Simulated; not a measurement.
# Nudged elastic band run: Cl2FGeH

Input file:

```yaml
crystal:
  periodic: [false, false, false]
  atoms:
    - { symbol: Ge, position_ang: [0.182228, 0.0, 0.22789] }
    - { symbol: H, position_ang: [0.184476, 0.0, 1.765997] }
    - { symbol: F, position_ang: [1.845186, 0.0, -0.345242] }
    - { symbol: Cl, position_ang: [-0.763546, 1.775847, -0.581873] }
    - { symbol: Cl, position_ang: [-0.763546, -1.775847, -0.581873] }
basis:
  gaussian: { orbitals: def2-mTZVP }
hamiltonian:
  xc: blyp
  dispersion: d4
neb:
  order_check: false
  images: 9
  f_tol: 0.05
  max_iterations: 60
  final_atoms:
    - { symbol: Ge, position_ang: [-1.08510598, 0.00230888, 0.26534842] }
    - { symbol: H, position_ang: [1.92379666, -0.00537858, 1.69634359] }
    - { symbol: F, position_ang: [1.58317485, 0.00349119, 0.81473321] }
    - { symbol: Cl, position_ang: [-0.8667903, 1.73967799, -1.14855964] }
    - { symbol: Cl, position_ang: [-0.87027723, -1.74009948, -1.14296658] }
  initial_path:
    images:
      - { positions_ang: [[0.182228, 0.0, 0.22789], [0.184476, 0.0, 1.765997], [1.845186, 0.0, -0.345242], [-0.763546, 1.775847, -0.581873], [-0.763546, -1.775847, -0.581873]] }
      - { positions_ang: [[0.14570657, 0.0, 0.18241939], [0.34156717, 0.0, 1.70416719], [1.8387445, 0.0, -0.17682584], [-0.82061012, 1.7829776, -0.61243087], [-0.82061012, -1.7829776, -0.61243087]] }
      - { positions_ang: [[0.10918513, 0.0, 0.13694878], [0.49865834, 0.0, 1.64233737], [1.83230299, 0.0, -0.00840968], [-0.87767423, 1.7901082, -0.64298874], [-0.87767423, -1.7901082, -0.64298874]] }
      - { positions_ang: [[0.0726637, 0.0, 0.09147817], [0.65574951, 0.0, 1.58050756], [1.82586149, 0.0, 0.16000648], [-0.93473835, 1.7972388, -0.6735466], [-0.93473835, -1.7972388, -0.6735466]] }
      - { positions_ang: [[0.03614227, 0.0, 0.04600755], [0.81284068, 0.0, 1.51867774], [1.81941999, 0.0, 0.32842265], [-0.99180247, 1.8043694, -0.70410447], [-0.99180247, -1.8043694, -0.70410447]] }
      - { positions_ang: [[-0.00037917, 0.0, 0.00053694], [0.96993186, 0.0, 1.45684793], [1.81297849, 0.0, 0.49683881], [-1.04886659, 1.8115, -0.73466234], [-1.04886659, -1.8115, -0.73466234]] }
      - { positions_ang: [[-0.21732453, 0.00046178, 0.05349924], [1.16070482, -0.00107572, 1.50474706], [1.76701776, 0.00069824, 0.56041769], [-1.01245133, 1.7971356, -0.8174418], [-1.01314871, -1.7972199, -0.81632319]] }
      - { positions_ang: [[-0.43426989, 0.00092355, 0.10646153], [1.35147778, -0.00215143, 1.55264619], [1.72105703, 0.00139648, 0.62399657], [-0.97603607, 1.7827712, -0.90022126], [-0.97743084, -1.78293979, -0.89798403]] }
      - { positions_ang: [[-0.65121526, 0.00138533, 0.15942383], [1.54225074, -0.00322715, 1.60054532], [1.6750963, 0.00209471, 0.68757545], [-0.93962082, 1.76840679, -0.98300072], [-0.94171297, -1.76865969, -0.97964488]] }
      - { positions_ang: [[-0.86816062, 0.00184711, 0.21238613], [1.7330237, -0.00430286, 1.64844446], [1.62913558, 0.00279295, 0.75115433], [-0.90320556, 1.75404239, -1.06578018], [-0.9059951, -1.75437959, -1.06130573]] }
      - { positions_ang: [[-1.08510598, 0.00230888, 0.26534842], [1.92379666, -0.00537858, 1.69634359], [1.58317485, 0.00349119, 0.81473321], [-0.8667903, 1.73967799, -1.14855964], [-0.87027723, -1.74009948, -1.14296658]] }
```

Run as:

```bash
$ dft run input.yaml --threads 4 --pin off --max-ram 5120MiB --backend cpu --events-out ev --progress --plain --runs-dir out
```

Output, in part (warnings, iteration lines, the closing report on the highest movable image, with atoms numbered from 0):

```
NEB end point (image 0): max|allowed force component| = 1.096e-2 eV/Å (the criterion of neb.relax_end_points is 1.000e-2)
NEB end point (image 10): max|allowed force component| = 2.620e-2 eV/Å (the criterion of neb.relax_end_points is 1.000e-2)
NEB iter   1: max|band force component| = 3.402e0 eV/Å  barrier→ = 2.9717 eV  barrier← = 2.3811 eV  Δτ_max = 0.1949 Å  (309 SCF iters)
NEB iter   2: max|band force component| = 1.840e0 eV/Å  barrier→ = 2.3319 eV  barrier← = 1.7413 eV  Δτ_max = 0.1941 Å  (282 SCF iters)
NEB iter   3: max|band force component| = 1.050e0 eV/Å  barrier→ = 2.0764 eV  barrier← = 1.4857 eV  Δτ_max = 0.1040 Å  (260 SCF iters)
NEB iter   4: max|band force component| = 6.570e-1 eV/Å  barrier→ = 1.9310 eV  barrier← = 1.3404 eV  Δτ_max = 0.0731 Å  (252 SCF iters)
NEB iter   5: max|band force component| = 9.476e-1 eV/Å  barrier→ = 1.9282 eV  barrier← = 1.3375 eV  CI = image 4  Δτ_max = 0.0949 Å  (248 SCF iters)
NEB iter   6: max|band force component| = 2.948e-1 eV/Å  barrier→ = 2.0441 eV  barrier← = 1.4534 eV  CI = image 4  Δτ_max = 0.0303 Å  (264 SCF iters)
NEB iter   7: max|band force component| = 1.452e-1 eV/Å  barrier→ = 2.0390 eV  barrier← = 1.4483 eV  CI = image 4  Δτ_max = 0.0110 Å  (242 SCF iters)
NEB iter   8: max|band force component| = 3.845e-2 eV/Å  barrier→ = 2.0386 eV  barrier← = 1.4479 eV  CI = image 4  Δτ_max = 0.0000 Å  (502 SCF iters)
Total energy: -84301.01442288 eV, -3098.0051387608 hartree
Atom 0 at    -0.276733     0.000001     0.362985 Å, force    -0.006274     0.000000    -0.005950 eV/Å
Atom 1 at     0.978925     0.000035     1.435215 Å, force    -0.022928    -0.000060    -0.007683 eV/Å
Atom 2 at     1.759957    -0.000043     0.278107 Å, force     0.030675     0.000082    -0.002828 eV/Å
Atom 3 at    -0.888713     1.759563    -0.795686 Å, force    -0.000706    -0.010817     0.008218 eV/Å
Atom 4 at    -0.888637    -1.759557    -0.795723 Å, force    -0.000768     0.010794     0.008243 eV/Å
Dipole moment:    -0.216126     0.000007     0.425604 e Å
```

It converged. A vibrational analysis at the climbing image gives one clearly imaginary mode, 1184i cm⁻¹: a first-order saddle point. The orbitals stay closed-shell, which can raise the energy where a bond breaks towards radicals; this wasn't checked here.

Final band (atoms are numbered from 1 in the order of the input):

| image | path coordinate (Å) | energy (kcal/mol) | Ge1–H2 (Å) | Ge1–F3 (Å) | H2–F3 (Å) |
| --- | --- | --- | --- | --- | --- |
| 0 | 0.00 | 0.0 | 1.54 | 1.76 | 2.69 |
| 1 | 0.32 | 3.2 | 1.54 | 1.76 | 2.42 |
| 2 | 0.64 | 15.1 | 1.54 | 1.78 | 2.08 |
| 3 | 0.95 | 34.9 | 1.56 | 1.88 | 1.73 |
| 4 | 1.27 | 47.0 | 1.65 | 2.04 | 1.40 |
| 5 | 1.53 | 37.1 | 1.80 | 2.16 | 1.12 |
| 6 | 1.79 | 23.1 | 2.07 | 2.37 | 0.97 |
| 7 | 2.05 | 17.9 | 2.40 | 2.53 | 0.95 |
| 8 | 2.31 | 15.3 | 2.72 | 2.59 | 0.94 |
| 9 | 2.57 | 14.0 | 3.03 | 2.63 | 0.95 |
| 10 | 2.83 | 13.6 | 3.33 | 2.72 | 0.95 |

Time of the run: 58 s on 4 threads of Arm Neoverse V2 (shared host), peak memory 0.15 GiB.
